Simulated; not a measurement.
Fractional charge and spin in the 6s shell of lawrencium: the spin-up occupation runs from 0 to 1 and the spin-down occupation from 0 to 1; the fullest corner is Lr3+, [Xe] 4f14 5d10 5f14 6p6 6s(up 1, down 1). All-electron calculation, scalar-relativistic Kohn-Sham, PBE, spin-polarised, spherical densities, point nucleus. Program: a radial shooting solver on a logarithmic mesh with Libxc functionals. Energy (eV) minus the two flat planes that join the four corners (they meet along the diagonal where the two added fractions sum to one electron); zero is where a piecewise linear energy would lie.

\begin{tabular}{lrrrrr}
down \ up & 0 & 0.25 & 0.5 & 0.75 & 1 \\ \hline
0 & 0.000 & -1.548 & -2.059 & -1.539 & 0.000 \\
0.25 & -1.548 & -2.005 & -1.434 & 0.157 & -1.484 \\
0.5 & -2.059 & -1.434 & 0.209 & -1.381 & -1.972 \\
0.75 & -1.539 & 0.157 & -1.381 & -1.921 & -1.474 \\
1 & 0.000 & -1.484 & -1.972 & -1.474 & 0.000 \\
\end{tabular}

Corners above the fullest one (they belong to Lr4+ and the next ion): (up 1, down 0) 104.68 eV, (up 0, down 1) 104.68 eV, (up 0, down 0) 226.33 eV. With half an added electron in each spin the energy lies 0.209 eV from the planes, and with half an added electron in spin up alone -2.059 eV. The planes are only a guide here: the flat-plane condition holds for ground states with one frontier orbital, while this shell lies below other occupied shells, so the corners above the fullest one are inner-hole states and not the ground states of those ions.

Timing: 15 timed runs behind this needed 0.38 to 0.46 s of wall time each (median 0.4 s), on one thread (processor not recorded).
